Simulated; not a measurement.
Species: P₂H₄, charge 0, singlet. P2H4 (phosphanylphosphane, SMILES PP).
B3LYP-D3(BJ)/def2-TZVP minimum from the program:
```
P
H 1 1.4206
H 1 1.4206 2 92.33
P 1 2.2503 2 93.65 3 -93.89
H 4 1.4206 1 93.65 2 -86.71
H 4 1.4206 5 92.33 1 93.89
```

Total energies in cc-pV(T+d)Z, 14 correlated electrons, 10 frozen orbitals. UHF or UKS for unpaired electrons; spin-orbit terms are left out. Cores are frozen in correlated methods. No relativity.

| method | program | energy (Eh) | minus CCSDT(Q) (mEh) |
|---|---|---|---|
| HF | unnamed code | -683.82947 | 381.61 |
| MP2 | unnamed code | -684.14887 | 62.21 |
| CCSD | unnamed code | -684.19324 | 17.84 |
| CCSD(T) | unnamed code | -684.20880 | 2.28 |
| CCSDT(Q) | unnamed code | -684.21108 | 0.00 |

Rough core times of the program's runs on a shared machine: CCSD(T) under 20 s, CCSDT(Q) 20 min.
